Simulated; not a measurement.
Q: Name a neutral molecule of As, C, Si and H with HOMO–LUMO gap (PBE0/def2-TZVPP) between 6.55 and 6.85 eV and LUMO energy (ωB97M-V/def2-TZVPP) between 1.90 and 2.20 eV (PBE0-D4/def2-TZVP geometry).

A: `CC[As]([SiH3])C(C)C` (6.71 eV, 1.92 eV). Other molecules can fit too; these were computed, each in one conformer that needn't be the lowest.

Wall-clock time of a run on this molecule: PBE0-D4/def2-TZVP relaxation, 21 s. It ran on one NVIDIA H100 GPU, with 4 threads of AMD EPYC 7R13. Shared host and GPU; development build.
